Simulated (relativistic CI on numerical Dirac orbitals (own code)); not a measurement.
# Es²⁹⁺: q coefficients and field-shift factors

Calculated at this level of theory: Dirac-Coulomb-Breit CI, separate exchange-only KLI orbitals for each configuration, derivatives by finite differences, unscaled Slater integrals, QED left out (own radial code, finite nucleus).

CI space (outside the closed core [Kr] 4d10 4f14 5s2): 5p6.5d2, 5p6.5d.5f, 5p5.5d3, 5p6.5f2, 5p6.5d.6s, 5p6.5d.6p, 5p6.5f.6s. Double excitations out of closed p, d and f shells are left out; levels of such configurations are missing from the list, as are those of other unlisted configurations, and high levels can miss mixing partners.

With x = (α/α₀)² − 1 an excitation energy changes as ω = ω₀ + qx; K = 2q/ω₀ is the relative enhancement. Terms are leading LS components, so labels can repeat. The field-shift factor is F = δν/δ⟨r²⟩ for the transition from the lowest level.

Lowest level 5p6.5d2 3F_2.

```csv
Level,ω₀ (cm⁻¹),q (cm⁻¹),F (GHz/fm²)
5p6.5d2 3P_0,45699,3974,2.05
5p6.5d2 3F_3,139980,148700,23
5p6.5d2 3P_2,161183,148100,24.2
5p6.5d2 3P_1,168484,149100,24.2
5p6.5d2 1G_4,170731,151100,24.5
5p6.5d2 3F_4,298233,295900,46.8
5p6.5d2 1D_2,313142,298000,48.6
5p6.5d2 1S_0,361433,294600,49.4
5p5.5d3 3D°_2,975899,61750,67.2
5p5.5d3 5D°_1,985925,69500,67.9
5p5.5d3 5D°_0,994807,63010,67.9
5p5.5d3 3F°_3,1005903,61080,67.9
5p5.5d3 5F°_3,1092563,205000,89.7
```

At this charge energies of transitions that change n are usually good to better than 1 %, and those within a shell (Δn = 0) to a few per cent. Terms inside the open d or f shell come out 10 to 20 % too wide with unscaled integrals.

Task: Which transition from the lowest level has the largest |K|?

Result: 5p6.5d2 3F_3 at 139980 cm⁻¹, K = 2.13.
